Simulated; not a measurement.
Reactions of C2H8OSi2, SMILES `C=C[SiH2][SiH2]O`.

Calculated with an electronic-structure code (gas phase, PBE0-D4/def2-TZVP geometries, no zero-point term in ΔE). CCSD(T)/CBS adds triple-zeta CCSD(T) − MP2 to the extrapolated MP2 energy (def2 sets, frozen cores). This one scheme is used for every species. Functionals use def2-TZVPP. def2 core potentials past Kr. For As, Ge, I outer-core shells are correlated without core-valence functions, which leaves a few kJ/mol of doubt a bond. Scalar relativity is left out up to krypton. One conformer a species, not always the lowest.

```tsv
reaction	B2PLYP (eV)
`C=C[SiH2][SiH2]O` + `C[SiH2]N` → `C[SiH2]N[SiH2]O` + `C=C[SiH3]`	-0.92
`C=C[SiH2][SiH2]O` + H₂S → `C=C[SiH2]S` + silanol	-0.73
`C=C[SiH2][SiH2]O` + HI → `C=C[SiH2]I` + silanol	-1.01
`C=C[SiH2][SiH2]O` + arsine → `C=C[SiH2][AsH2]` + silanol	-0.41
`C=C[SiH2][SiH2]O` + `COCO` → `C=COCOC` + `O[SiH2][SiH3]`	0.49
`C=C[SiH2][SiH2]O` + `OCS` → `O[SiH2]OCS` + `C=C[SiH3]`	-1.41
`C=C[SiH2][SiH2]O` + `O[SiH](O)O` → `O[SiH2]O[SiH](O)O` + `C=C[SiH3]`	-1.48
`C=C[SiH2][SiH2]O` + `[OH][GeH2][OH]` → `O[SiH2][O][GeH2][OH]` + `C=C[SiH3]`	-1.48
`C=C[SiH2][SiH2]O` + `C[SiH](O)F` → `O[SiH2]C[SiH](O)F` + `C=C[SiH3]`	-0.32
`C=C[SiH2][SiH2]O` + `C=N` → `N=C[SiH2]O` + `C=C[SiH3]`	-0.11
```

Problem. Give the CCSD(T)/CBS values in the same order. (Estimate.)

Solution. The program gave: -0.91, -0.71, -1.03, -0.41, 0.57, -1.38, -1.46, -1.44, -0.35, -0.09 eV.

Largest T1 diagnostic: 0.012, for `O[SiH2][SiH3]`.

Wall times of runs on species here (2 to 14 atoms): PBE0-D4/def2-TZVPP single point (24 runs), 0.25 to 16 s each on 2 to 4 threads, plus one NVIDIA H100 GPU for 4 of the runs; PBE0-D4/def2-TZVP vibrational analysis (15 runs), 2.9 s to 3.6 min each on 2 to 4 threads. They ran on various AMD EPYC, Arm Neoverse and Intel Xeon processors (where recorded). Some hosts and some GPUs were shared with other jobs. The program was a development build.
